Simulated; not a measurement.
Isolated molecules relaxed with PBE0-D4/def2-TZVP; ΔE leaves out vibrations. CCSD(T)/CBS adds triple-zeta CCSD(T) − MP2 to the extrapolated MP2 energy (def2 sets, frozen cores). DFT in def2-TZVPP. Each species was taken in one conformer, which may not be the lowest.

Reaction (redistribution): `N[SiH]1NCN1` + `[CH3][Al]([OH])[SiH3]` → `[SiH3][SiH]1NCN1` + `[CH3][Al]([NH2])[OH]`

```tsv
level	ΔE (kJ/mol)	difference from CCSD(T)/CBS
PBE-D4	13.8	3.5
PBE0-D4	13.9	3.6
ωB97X-V	11.2	0.9
ωB97M-V	12.0	1.7
B2PLYP	10.5	0.2
PBE	15.0	4.7
CCSD(T)/def2-TZVPP	11.8	1.5
SCS-MP2/def2-QZVPP	8.0	-2.3
HF/CBS(def2)	10.4	0.1
MP2/CBS(def2)	8.6	-1.7
CCSD(T)/CBS	10.3	0
```

Largest T1 diagnostic among the species: 0.013.

CCSD(T)/CBS has its own doubt, a few kJ/mol and more with outer-core shells, so smaller differences from it don't rank the levels.

Wall times of runs on species here: CCSD(T)/def2-TZVPP single point (4 runs), 60 s to 4.5 min each. They ran on 2 to 4 threads of various Arm Neoverse and Intel Xeon processors (where recorded). Some shared hosts; development build.
